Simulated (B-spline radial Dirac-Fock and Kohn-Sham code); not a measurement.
Am⁶¹⁺: scattering cross sections and density moments

System: americium as Am⁶¹⁺, configuration [Ar] 3d10 4s2 4p4.

Level of theory: relativistic Hartree-Fock (Dirac-Fock) wave functions, averaged over the configuration; an atomic code on a B-spline grid.

```
Sum of ⟨r⟩                          : 4.550 bohr
Sum of ⟨r²⟩                         : 0.9500 bohr²
Sum of ⟨1/r⟩                        : 698.46 per bohr
Langevin diamagnetic susceptibility : -0.752 × 10⁻⁶ cm³/mol
Lamb shielding (α²/3)Σ⟨1/r⟩         : 12400 ppm
```

Coherent scattering is the Thomson cross section weighted by f₀², without anomalous dispersion; incoherent scattering is Klein-Nishina weighted by S. The Lamb formula is the non-relativistic shielding expression. Electron correlation is left out. A dash stands where the photon energy is too low for the approximation behind that column; near and below the binding energies the other columns are rough too.

```
hν (keV)  coherent (b)  incoherent (b)  incoherent per electron (b)
       1         768.0               –                            –
       2         764.9               –                            –
      10         678.4               –                            –
 17.4793         548.4           2.965                       0.0872
      20         505.3           3.516                        0.103
     200         24.27           11.13                        0.327
     500         4.754           9.122                        0.268
    1000         1.282           6.958                        0.205
```

Incoherent scattering overtakes coherent scattering between 200 and 500 keV.

Values without a named source are computed, but for edge energies of neutral atoms, which are taken from tables.
